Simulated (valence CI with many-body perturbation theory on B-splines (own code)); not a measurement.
**Energy levels of Cf⁴⁹⁺**

Computed by configuration interaction combined with many-body perturbation theory (CI+MBPT): three valence electrons over a frozen Dirac-Fock core [Kr] 4d10, a basis of 7 s, 7 p, 7 d, 7 f, 4 g, 2 h functions for each j, with the one-electron correlation potential Σ1, the two-electron term Σ2, the three-electron term Σ3, Breit, model QED; selected CI, second order for the rest, scaled by the run's own slope (own B-spline code, finite nucleus).

The last digits are not significant, and no measured levels were compared; by estimate large intervals hold to a few tenths of a per cent, small ones and those within an open d or f shell to about a per cent. The list stops below the first excitations out of the core.

Levels 1 to 41 of 41, with energies above the lowest level, (4f5/2^3) J=9/2. "Leading %" is the weight of the configuration and term that name the level; weights of strongly mixed levels are sums over their largest components and can fall short. In the jj column 3d3/2^4 stands for four electrons in 3d with j = 3/2. Lifetimes count E1, E2, E3, M1 and M2 decay at the calculated energies, and are blank where another channel may lead or the interval is too uncertain; long ones can be off by a factor of two.

| No. | Configuration | Term | J | E (cm⁻¹) | Leading % | Lifetime | Second component | Leading jj |
| --- | --- | --- | --- | --- | --- | --- | --- | --- |
| 1 | 4f³ | ⁴I° | 9/2 | 0 | 60 |  | 33 % 4f³ ²H° | 4f5/2^3 (98 %) |
| 2 | 4f³ | ²D° | 3/2 | 64693 | 43 |  | 34 % 4f³ ⁴F° | 4f5/2^3 (98 %) |
| 3 | 4f³ | ⁴G° | 5/2 | 106100 | 43 | 18.2 ms | 35 % 4f³ ²F° | 4f5/2^3 (96 %) |
| 4 | 4f³ | ⁴I° | 11/2 | 154070 | 87 | 9.18 μs | 12 % 4f³ ²H° | 4f5/2^2 4f7/2 (99 %) |
| 5 | 4f³ | ²G° | 9/2 | 188290 | 35 | 14.6 μs | 29 % 4f³ ⁴I° | 4f5/2^2 4f7/2 (97 %) |
| 6 | 4f³ | ²K° | 13/2 | 210130 | 53 | 359 μs | 36 % 4f³ ⁴I° | 4f5/2^2 4f7/2 (93 %) |
| 7 | 4f³ | ⁴F° | 5/2 | 212480 | 64 | 17.2 μs | 20 % 4f³ ²D° | 4f5/2^2 4f7/2 (99 %) |
| 8 | 4f³ | ⁴S° | 3/2 | 214860 | 37 | 18.5 μs | 31 % 4f³ ⁴F° | 4f5/2^2 4f7/2 (98 %) |
| 9 | 4f³ | ²G° | 7/2 | 215930 | 54 | 57.4 μs | 24 % 4f³ ⁴F° | 4f5/2^2 4f7/2 (99 %) |
| 10 | 4f³ | ²L° | 15/2 | 240940 | 44 | 3.91 ms | 42 % 4f³ ²K° | 4f5/2^2 4f7/2 (94 %) |
| 11 | 4f³ | ⁴G° | 7/2 | 244720 | 60 | 14.3 μs | 20 % 4f³ ⁴F° | 4f5/2^2 4f7/2 (96 %) |
| 12 | 4f³ | ⁴D° | 1/2 | 264690 | 63 | 18.8 μs | 37 % 4f³ ²P° | 4f5/2^2 4f7/2 (99 %) |
| 13 | 4f³ | ⁴D° | 5/2 | 265190 | 39 | 14.3 μs | 32 % 4f³ ²D° | 4f5/2^2 4f7/2 (97 %) |
| 14 | 4f³ | ⁴D° | 3/2 | 265840 | 43 | 39.3 μs | 36 % 4f³ ²D° | 4f5/2^2 4f7/2 (96 %) |
| 15 | 4f³ | ²I° | 11/2 | 267480 | 43 | 191 μs | 42 % 4f³ ²H° | 4f5/2^2 4f7/2 (97 %) |
| 16 | 4f³ | ²H° | 9/2 | 288760 | 36 | 215 μs | 25 % 4f³ ²G° | 4f5/2^2 4f7/2 (87 %) |
| 17 | 4f³ | ⁴I° | 13/2 | 336370 | 64 | 5.67 μs | 33 % 4f³ ²K° | 4f5/2 4f7/2^2 (94 %) |
| 18 | 4f³ | ²H° | 9/2 | 369090 | 41 | 6.65 μs | 32 % 4f³ ⁴F° | 4f5/2 4f7/2^2 (97 %) |
| 19 | 4f³ | ⁴F° | 7/2 | 374280 | 40 | 10.4 μs | 29 % 4f³ ²G° | 4f5/2 4f7/2^2 (72 %) |
| 20 | 4f³ | ⁴I° | 15/2 | 376820 | 51 | 12.6 μs | 43 % 4f³ ²L° | 4f5/2 4f7/2^2 (87 %) |
| 21 | 4f³ | ²H° | 11/2 | 379540 | 68 | 11.7 μs | 15 % 4f³ ⁴G° | 4f5/2 4f7/2^2 (95 %) |
| 22 | 4f³ | ⁴D° | 7/2 | 387920 | 38 | 16.3 μs | 28 % 4f³ ²G° | 4f5/2 4f7/2^2 (52 %) |
| 23 | 4f³ | ⁴S° | 3/2 | 389850 | 39 | 7.30 μs | 30 % 4f³ ²D° | 4f5/2 4f7/2^2 (98 %) |
| 24 | 4f³ | ²D° | 5/2 | 409160 | 69 | 11.3 μs | 21 % 4f³ ⁴F° | 4f5/2 4f7/2^2 (98 %) |
| 25 | 4f³ | ⁴G° | 9/2 | 412470 | 42 | 8.15 μs | 37 % 4f³ ²H° | 4f5/2 4f7/2^2 (94 %) |
| 26 | 4f³ | ²P° | 1/2 | 426030 | 63 | 11.9 μs | 37 % 4f³ ⁴D° | 4f5/2 4f7/2^2 (99 %) |
| 27 | 4f³ | ⁴G° | 11/2 | 426150 | 37 | 13.8 μs | 37 % 4f³ ²I° | 4f5/2 4f7/2^2 (97 %) |
| 28 | 4f³ | ²I° | 13/2 | 432820 | 86 | 20.0 μs | 14 % 4f³ ²K° | 4f5/2 4f7/2^2 (99 %) |
| 29 | 4f³ | ²L° | 17/2 | 440590 | 100 | 21.9 μs |  | 4f5/2 4f7/2^2 (100 %) |
| 30 | 4f³ | ²D° | 3/2 | 444620 | 46 |  | 40 % 4f³ ⁴D° | 4f5/2 4f7/2^2 (98 %) |
| 31 | 4f³ | ²F° | 5/2 | 457060 | 49 | 4.95 μs | 30 % 4f³ ⁴D° | 4f5/2 4f7/2^2 (98 %) |
| 32 | 4f³ | ²F° | 7/2 | 482040 | 38 | 11.1 μs | 30 % 4f³ ²G° | 4f5/2 4f7/2^2 (75 %) |
| 33 | 4f³ | ²G° | 9/2 | 495960 | 76 |  | 16 % 4f³ ²H° | 4f5/2 4f7/2^2 (87 %) |
| 34 | 4f³ | ²F° | 7/2 | 516910 | 52 | 14.3 μs | 37 % 4f³ ²G° | 4f5/2 4f7/2^2 (91 %) |
| 35 | 4f³ | ²K° | 15/2 | 532610 | 51 |  | 35 % 4f³ ⁴I° | 4f7/2^3 (92 %) |
| 36 | 4f³ | ²G° | 9/2 | 561990 | 51 |  | 24 % 4f³ ⁴F° | 4f7/2^3 (91 %) |
| 37 | 4f³ | ²D° | 5/2 | 579890 | 44 |  | 42 % 4f³ ²F° | 4f5/2 4f7/2^2 (64 %) |
| 38 | 4f³ | ²H° | 11/2 | 583850 | 52 |  | 32 % 4f³ ⁴G° | 4f7/2^3 (96 %) |
| 39 | 4f³ | ²D° | 3/2 | 586070 | 44 |  | 38 % 4f³ ²P° | 4f7/2^3 (98 %) |
| 40 | 4f³ | ²F° | 5/2 | 676770 | 72 |  | 20 % 4f³ ²D° | 4f7/2^3 (64 %) |
| 41 | 4f³ | ²F° | 7/2 | 700260 | 64 | 3.54 μs | 21 % 4f³ ²G° | 4f7/2^3 (89 %) |

Where two levels of one J and parity lie close, their mixing, g and order are uncertain.

The ionisation energy to 4f² ³H4 of the next ion comes out as 2621.5 eV (NIST: 2580 ± 120 eV (theoretical)). All 41 levels together are meant to be complete up to 2172700 cm⁻¹.

Time and hardware: the run behind this took 45 s of wall time on one thread of Intel Xeon at 2.3 GHz. The host was shared, so the time is rough.
